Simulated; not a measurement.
One change: `BC([SiH3])Br` becomes `BC([SiH3])Cl`.

PBE0-D4/def2-TZVP geometries, multiplicity 1.

Scalar relativity is left out up to krypton.

```
                               property  `BC([SiH3])Br`
  HOMO energy (ωB97M-V/def2-TZVPP) / eV           -9.98
HOMO–LUMO gap (ωB97M-V/def2-TZVPP) / eV           10.02
   HOMO–LUMO gap (PBE0/def2-TZVPP) / eV            5.88
    LUMO energy (B3LYP/def2-TZVPP) / eV           -2.09
  HOMO–LUMO gap (B3LYP/def2-TZVPP) / eV            5.43
     HOMO energy (PBE0/def2-TZVPP) / eV           -7.76
```

Give the same properties after the change, and the shifts. (Best estimate.)

The calculation gave: 
```csv
property,`BC([SiH3])Cl`,shift
HOMO energy (ωB97M-V/def2-TZVPP) / eV,-10.28,-0.30
HOMO–LUMO gap (ωB97M-V/def2-TZVPP) / eV,10.39,0.37
HOMO–LUMO gap (PBE0/def2-TZVPP) / eV,6.24,0.36
LUMO energy (B3LYP/def2-TZVPP) / eV,-2.01,0.08
HOMO–LUMO gap (B3LYP/def2-TZVPP) / eV,5.79,0.36
HOMO energy (PBE0/def2-TZVPP) / eV,-8.04,-0.28
```

With PBE0 the HOMO falls by 0.28 eV and the LUMO rises by 0.08 eV, so the gap widens by about 0.36 eV. PBE moves the HOMO by -0.21 eV and ωB97M-V by -0.30 eV.

B3LYP here is the variant with VWN-RPA as its local correlation; programs differ in this.

Spin–orbit coupling is left out; it splits and shifts lone-pair levels of the heavy atoms by tenths of an eV.

Positive LUMOs are unbound, so they and the gaps depend on the basis.

Wall-clock times of runs on species here (10 atoms): PBE0-D4/def2-TZVPP single point (2 runs), 3.2 to 7.5 s each on 2 to 4 threads; B97M-V/def2-TZVPP single point, 19 s on 2 threads; PBE0-D4/def2-TZVP relaxation (2 runs), 27 to 69 s each on 2 to 4 threads; PBE0-D4/def2-TZVP vibrational analysis, 4.4 min on 2 threads. They ran on Arm Neoverse V1 or Intel Xeon Platinum 8259CL. The hosts were shared, and the program was a development build.
